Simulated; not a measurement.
# One molecule, several partners

CH₆Si (SMILES C[SiH3]) beside different partners, each pair relaxed from a docking trial to one local arrangement, named by its closest contact against the van der Waals radii; a more strongly bound one may exist. Pairs that react, share a proton or have a doubtful reference are left out. Counterpoise interaction energies from the frozen fragments; negative means bound. Gas-phase electronic energies, without zero-point energy, by CCSD(T) at an estimated basis limit (MP2 extrapolated from triple and quadruple zeta, plus CCSD(T) − MP2 in triple zeta); the program, def2-TZVPPD and QZVPPD, frozen cores, on PBE0-D4/def2-TZVP (TZVPD for anions) structures. Extrapolation: Hartree–Fock as exp(−7.88 √X), correlation as X^−2.97.

| partner | closest contact, atom of CH₆Si first (Å) | interaction energy (kJ/mol) |
| --- | --- | --- |
| C₂H₂ (SMILES C#C) | Si···C 3.78 | -6.0 |
| H₂S | Si···S 3.97 | -7.3 |
| NH₃ | Si···N 3.39 | -10.1 |
| HCN | Si···C 3.68 | -7.9 |
| HCl | H···H 1.89 | -7.5 |
| Cl⁻ | Si···Cl 3.04 | ? |

(1) What is the interaction energy with Cl⁻? (An estimate is asked for; the value comes from the calculation.)

No T1 diagnostic of these runs exceeds 0.015.

For scale, one of the runs: CCSD(T)/def2-TZVPPD, 295 basis functions, launched by `dft run in.yaml --threads 4 --pin off --events-out ev --progress --plain --max-ram 9574MiB`. Hardware: 4 CPU threads of an Intel Xeon Platinum 8259CL, shared host. Wall time 7 min; peak host memory 3.4 GiB.

Results:

(1) Computed: -49.9 kJ/mol. It counts from the two fragments frozen as in the pair.
